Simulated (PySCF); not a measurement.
## NMR parameters of ZnBr2(THF)2

ZnBr2(THF)2, C8H16Br2O2Zn, point group C1.

Bonds: Zn1-Br2, Zn1-Br3, Zn1-O4, Zn1-O17, O4-C5, O4-C8, C5-C6, C6-C7, C7-C8, O17-C18, O17-C21, C18-C19, C19-C20, C20-C21. C5 carries H9, H10; C6 carries H11, H12; C7 carries H13, H14; C8 carries H15, H16; C18 carries H22, H23; C19 carries H24, H25; C20 carries H26, H27; C21 carries H28, H29.

GIAO calculations in PySCF on the PBE0-D3(BJ)/def2-SVP structure: isolated species, non-relativistic, equivalent atoms averaged; basis pcSseg-1 (pcSseg-2 on Zn).

(1) Give the isotropic shieldings (ppm) with B3LYP, PBE, PBE0.

(2) And the chemical shifts, against references computed in the same way?

(3) Which part of the shielding of Br2/Br3 depends on the functional?

## Answers

(1) 
```json
{"atoms": "Br2/Br3", "environment": "bromine bonded to Zn", "B3LYP": "2924", "PBE": "2870", "PBE0": "2949"}
{"atoms": "Zn1", "environment": "Zn bonded to 2 Br, 2 O", "B3LYP": "1560", "PBE": "1495", "PBE0": "1578"}
{"atoms": "O4/O17", "environment": "oxygen bonded to 2 C, Zn", "B3LYP": "280.9", "PBE": "269.9", "PBE0": "288.1"}
{"atoms": "C5/C8/C18/C21", "environment": "carbon bonded to C, O, 2 H", "B3LYP": "107.1", "PBE": "106.8", "PBE0": "113.4"}
{"atoms": "C6/C7/C19/C20", "environment": "carbon bonded to 2 C, 2 H", "B3LYP": "150.0", "PBE": "150.3", "PBE0": "156.2"}
{"atoms": "H9/H10/H15/H16/H22/H23/H28/H29", "environment": "hydrogen on a carbon bonded to C, O", "B3LYP": "27.14", "PBE": "26.83", "PBE0": "27.04"}
{"atoms": "H11/H12/H13/H14/H24/H25/H26/H27", "environment": "hydrogen on a carbon bonded to 2 C", "B3LYP": "29.59", "PBE": "29.35", "PBE0": "29.47"}
{"atoms": "HOMO–LUMO gap (eV)", "environment": "–", "B3LYP": "6.93", "PBE": "5.30", "PBE0": "7.53"}
```

(2) 
```
                          atoms  nucleus, reference  B3LYP   PBE  PBE0
                        Br2/Br3           ⁷⁹Br, HBr   -379  -318  -365
                         O4/O17            ¹⁷O, H2O   53.1  64.7  46.5
                  C5/C8/C18/C21            ¹³C, TMS   72.2  73.2  71.0
                  C6/C7/C19/C20            ¹³C, TMS   29.2  29.7  28.2
 H9/H10/H15/H16/H22/H23/H28/H29             ¹H, TMS   4.25  4.36  4.22
H11/H12/H13/H14/H24/H25/H26/H27             ¹H, TMS   1.79  1.84  1.80
```

(3) Diamagnetic: B3LYP 3128, PBE 3127, PBE0 3127 ppm; paramagnetic: B3LYP -204, PBE -257, PBE0 -178 ppm. The diamagnetic part, set mainly by inner electrons, hardly moves; the paramagnetic part goes with low-lying magnetically allowed excitations and carries the spread.

Relativistic effects, spin–orbit coupling among them, are left out; they matter for Br and for the light atoms bonded to it. The averaged H atoms aren't alike in the static structure (σ from 26 to 28 ppm); the average presumes fast exchange among these sites. Experimental scales use liquid or dissolved standards, which lie at an offset from isolated H2O (liquid H2O: subtract about 36 ppm).

Wall-clock times with 29 atoms in the input: B3LYP/pcSseg-1 Zn:pcSseg-2 NMR shielding, 77 s; PBE/pcSseg-1 Zn:pcSseg-2 NMR shielding, 78 s; PBE0/pcSseg-1 Zn:pcSseg-2 NMR shielding, 98 s. They ran on 2 threads of AMD EPYC 9R45. Each time covers all that its run computed. The hosts were shared with other jobs, which can slow a run.
